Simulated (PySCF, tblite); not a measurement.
Isomers of C7H9ClO2, one GFN2-xTB conformer each. Single-point energies are computed at PBE0/pcSseg-1 (PySCF, gas phase, no added dispersion term), electronic only.

| SMILES | GFN2-xTB relative energy (kcal/mol) |
| --- | --- |
| C=C[C@@]1(OC)C[C@@H]1C(=O)Cl | 0.8 |
| C=C/C(C)=C(\OC)C(=O)Cl | 0.0 |
| C=C[C@@]1(C(=O)Cl)C[C@@H]1OC | 1.0 |
| C=C[C@@H]1C[C@@]1(OC)C(=O)Cl | 1.8 |

Conformers: `[CH2:1]=[CH:2][C@@:3]1([O:4][CH3:5])[CH2:6][C@@H:7]1[C:8](=[O:9])[Cl:10]` with C1–C2–C3–O4 -20°, C2–C3–O4–C5 -70°, C6–C7–C8–O9 163°; `[CH2:1]=[CH:2]/[C:3]([CH3:4])=[C:5](\[O:6][CH3:7])[C:8](=[O:9])[Cl:10]` with C1–C2–C3–C4 -4°, C3–C5–O6–C7 -116°, C3–C5–C8–O9 24°; `[CH2:1]=[CH:2][C@@:3]1([C:4](=[O:5])[Cl:6])[CH2:7][C@@H:8]1[O:9][CH3:10]` with C1–C2–C3–C4 -177°, C2–C3–C4–O5 -13°, C7–C8–O9–C10 -154°; `[CH2:1]=[CH:2][C@@H:3]1[CH2:4][C@@:5]1([O:6][CH3:7])[C:8](=[O:9])[Cl:10]` with C1–C2–C3–C4 -148°, C4–C5–O6–C7 70°, C4–C5–C8–O9 21°.

**Question.** What does PBE0/pcSseg-1 give for the same structures?

**Answer.** 
```
                      SMILES  PBE0/pcSseg-1 E (Eh)  PBE0/pcSseg-1 (kcal/mol)  GFN2-xTB (kcal/mol)  point group
      C=C/C(C)=C(\OC)C(=O)Cl            -882.05821                       0.0                  0.0           C1
C=C[C@@H]1C[C@@]1(OC)C(=O)Cl            -882.04726                       6.9                  1.8           C1
C=C[C@@]1(OC)C[C@@H]1C(=O)Cl            -882.04466                       8.5                  0.8           C1
C=C[C@@]1(C(=O)Cl)C[C@@H]1OC            -882.04295                       9.6                  1.0           C1
```

Both levels put the same isomer lowest; measured from each level's own lowest isomer, the values differ by up to 8.6 kcal/mol (C=C[C@@]1(C(=O)Cl)C[C@@H]1OC: 1.0 against 9.6). As drawn, the highest has a three-membered ring and a quaternary carbon, which the lowest lacks. Neighbours under 2.5 kcal/mol apart (C=C[C@@H]1C[C@@]1(OC)C(=O)Cl and C=C[C@@]1(OC)C[C@@H]1C(=O)Cl; C=C[C@@]1(OC)C[C@@H]1C(=O)Cl and C=C[C@@]1(C(=O)Cl)C[C@@H]1OC) can change places with a better method, another conformer or zero-point energy.

**Question.** Which frontier levels, dipoles and rotational constants go with these structures?

**Answer.** 
```csv
SMILES,"HOMO (eV, PBE0/pcSseg-1)",LUMO (eV),dipole (D),"A, B, C (MHz)"
C=C/C(C)=C(\OC)C(=O)Cl,-7.12,-2.45,3.54,"1875, 769.1, 590.5"
C=C[C@@H]1C[C@@]1(OC)C(=O)Cl,-7.44,-1.25,3.21,"1643, 797.2, 701.0"
C=C[C@@]1(OC)C[C@@H]1C(=O)Cl,-7.54,-1.21,3.41,"2037, 793.2, 738.8"
C=C[C@@]1(C(=O)Cl)C[C@@H]1OC,-7.27,-1.01,3.34,"1406, 1036, 796.9"
```

**Question.** What happens when harmonic zero-point energies from GFN2-xTB frequencies are added?

**Answer.** 
```
                      SMILES  ZPE (kcal/mol)  electronic (kcal/mol)  with ZPE (kcal/mol)
      C=C/C(C)=C(\OC)C(=O)Cl            89.2                    0.0                  0.0
C=C[C@@H]1C[C@@]1(OC)C(=O)Cl            89.8                    6.9                  7.4
C=C[C@@]1(OC)C[C@@H]1C(=O)Cl            89.9                    8.5                  9.2
C=C[C@@]1(C(=O)Cl)C[C@@H]1OC            89.9                    9.6                 10.2
```

The zero-point energies span 0.7 kcal/mol. The order is unchanged.

Wall time of the runs with 19 atoms in the input, where recorded: PBE0/pcSseg-1 NMR shielding in PySCF (4 runs), 51 s to 2.3 min each. They ran on one thread of Arm Neoverse N1 (where recorded). Some hosts were shared, so the times are rough.
